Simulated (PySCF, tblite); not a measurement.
Isomers of C7H11ClSi, one GFN2-xTB conformer each. Single-point energies are computed at PBE0/pcSseg-1 (PySCF, gas phase, no added dispersion term), electronic only.

```tsv
SMILES	GFN2-xTB relative energy (kcal/mol)
C=C1C[C@@H]1C1(Cl)C[SiH2]C1	3.4
C=C1C[C@@H](C2(Cl)CC2)[SiH2]1	0.0
```

Conformers: `[CH2:1]=[C:2]1[CH2:3][C@@H:4]1[C:5]1([Cl:6])[CH2:7][SiH2:8][CH2:9]1` with C3–C4–C5–Cl6 -163°, C1–C2–C3–C4 -178°, C2–C3–C4–C5 111°, C4–C5–C7–Si8 109°, C5–C7–Si8–C9 10°; `[CH2:1]=[C:2]1[CH2:3][C@@H:4]([C:5]2([Cl:6])[CH2:7][CH2:8]2)[SiH2:9]1` with C3–C4–C5–Cl6 -71°.

What does PBE0/pcSseg-1 give for the same structures?

| SMILES | PBE0/pcSseg-1 E (Eh) | PBE0/pcSseg-1 (kcal/mol) | GFN2-xTB (kcal/mol) | point group |
| --- | --- | --- | --- | --- |
| C=C1C[C@@H](C2(Cl)CC2)[SiH2]1 | -1022.31090 | 0.0 | 0.0 | C1 |
| C=C1C[C@@H]1C1(Cl)C[SiH2]C1 | -1022.30358 | 4.6 | 3.4 | C1 |

Both levels put the same isomer lowest. 

Which frontier levels, dipoles and rotational constants go with these structures?

| SMILES | HOMO (eV, PBE0/pcSseg-1) | LUMO (eV) | dipole (D) | A, B, C (MHz) |
| --- | --- | --- | --- | --- |
| C=C1C[C@@H](C2(Cl)CC2)[SiH2]1 | -7.57 | -0.66 | 1.93 | 2114, 766.9, 646.8 |
| C=C1C[C@@H]1C1(Cl)C[SiH2]C1 | -7.67 | -0.09 | 2.19 | 1484, 1031, 745.2 |

What happens when harmonic zero-point energies from GFN2-xTB frequencies are added?

| SMILES | ZPE (kcal/mol) | electronic (kcal/mol) | with ZPE (kcal/mol) |
| --- | --- | --- | --- |
| C=C1C[C@@H](C2(Cl)CC2)[SiH2]1 | 96.5 | 0.0 | 0.0 |
| C=C1C[C@@H]1C1(Cl)C[SiH2]C1 | 96.0 | 4.6 | 4.1 |

The zero-point energies span 0.5 kcal/mol. The order is unchanged.

Wall-clock times with 20 atoms in the input: PBE0/pcSseg-1 NMR shielding in PySCF (2 runs), 88 s to 1.8 min each. They ran on one thread of Arm Neoverse N1. The hosts were shared, so the times are rough.
